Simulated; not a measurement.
Species: sum formula ReOCl3 (charge 0, triplet). The spin state was set by rule; other spins were not relaxed. 
Structure (B3LYP-D3(BJ)/def2-TZVP minimum search):
SMILES: [O]=[Re]([Cl])([Cl])[Cl]
```xyz
5

Re     0.2163    -0.0915    -0.1056
O      1.6285    -0.6892    -0.7955
Cl     0.5039     0.9287     1.8914
Cl    -0.8599     1.4544    -1.3561
Cl    -1.3644    -1.6550     0.3051
```
Charge 0, spin multiplicity 3.

Wanted: atomisation energy (electronic, to ground-state atoms), in eV. Valence correlation only, unless marked. UHF or UKS for open shells. No spin-orbit coupling. The frozen core is the preceding noble-gas configuration, with the filled d and f shells of earlier blocks. Past Kr the def2 sets carry scalar-relativistic core potentials. The coupled-cluster limit lacks core correlation, which all-electron functionals hold. CBS(X,Y): correlation extrapolated as X^-3; Hartree-Fock from the larger set. The bracket is a focal-point correction in the basis named.

```
level                                                              program  atomisation energy (eV)
----------------------------------------------------------  --------------  -----------------------
PBE-D3(BJ)/def2-TZVPD                                      unnamed + dftd3                        …
CAM-B3LYP-D3(BJ)/def2-TZVPD                                unnamed + dftd3                    16.95
CAM-B3LYP-D4/def2-TZVPD                                    unnamed + dftd4                    16.94
CAM-B3LYP/def2-TZVPD                                               unnamed                    16.73
B2PLYP-D4/def2-TZVPD                                       unnamed + dftd4                    17.34
RI-MP2/CBS(def2-TZVPP,def2-QZVPP)+[CCSD(T)-MP2]/def2-TZVPP         unnamed                        …
```

**Question.** Fill in the missing entries.

**Answer.** 
- PBE-D3(BJ)/def2-TZVPD, atomisation energy (eV): 18.98
- RI-MP2/CBS(def2-TZVPP,def2-QZVPP)+[CCSD(T)-MP2]/def2-TZVPP, atomisation energy (eV): 17.17
